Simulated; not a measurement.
C2H8AlO (SMILES [CH3][Al]([CH3])<-[OH2]), doublet, at a GFN2-xTB geometry (such geometries of metal compounds can be far from the true shape) (the spin is typed, not shown lowest). Base run: the program with MP2/STO-3G.

Here is a job for the program.
Input:
```yaml
crystal:
  periodic: [false, false, false]
  atoms:
    - {symbol: Al, position_ang: [0.37326732, 0.42820568, 0.46342163]}
    - {symbol: C, position_ang: [1.62897759, -0.32086669, -0.96640313]}
    - {symbol: H, position_ang: [1.24290356, -1.17798588, -1.53330891]}
    - {symbol: H, position_ang: [2.56654790, -0.65962011, -0.51613904]}
    - {symbol: H, position_ang: [1.91250369, 0.43658968, -1.70770717]}
    - {symbol: C, position_ang: [-0.81872061, -0.93889728, 1.41405014]}
    - {symbol: H, position_ang: [-1.12044398, -1.81510326, 0.82339807]}
    - {symbol: H, position_ang: [-1.74299126, -0.49057864, 1.79983111]}
    - {symbol: H, position_ang: [-0.30011771, -1.34194572, 2.28964993]}
    - {symbol: O, position_ang: [-1.17497082, 0.74401284, -0.89845558]}
    - {symbol: H, position_ang: [-1.18642249, 1.16300405, -1.76518906]}
    - {symbol: H, position_ang: [-1.68623006, -0.07455286, -0.91325369]}
basis:
  gaussian:
    orbitals: STO-3G
magnetization: {spin_polarized: true, initial_magnetization: 1}
correlation: {method: mp2}
```

Variants of this job, named by their change:

```tsv
change	ΔE vs base (eV)	SCF-reference <S^2>
base	0.00	0.753
charge = 0; multiplicity = 4	9.88	3.769
charge = 2; multiplicity = 2	15.46	0.922
charge = 1; multiplicity = 3	5.68	2.060
charge = 1; multiplicity = 1	2.39	0.000
charge = -1; multiplicity = 1	…	0.000
charge = 0; multiplicity = 6	…	…
```

Problem. Complete the blanks.

Solution. 
- charge = -1; multiplicity = 1, ΔE vs base (eV): 7.74
- charge = 0; multiplicity = 6, ΔE vs base (eV): 21.18
- charge = 0; multiplicity = 6, SCF-reference <S^2>: 8.778

All states are at the same geometry, so the differences are vertical. Another spin state of an ion may lie lower. Anions depend strongly on diffuse functions, and one that lies above the neutral species isn't bound at this level. A row whose <S^2> is well above S(S+1) is a mixture of spin states.
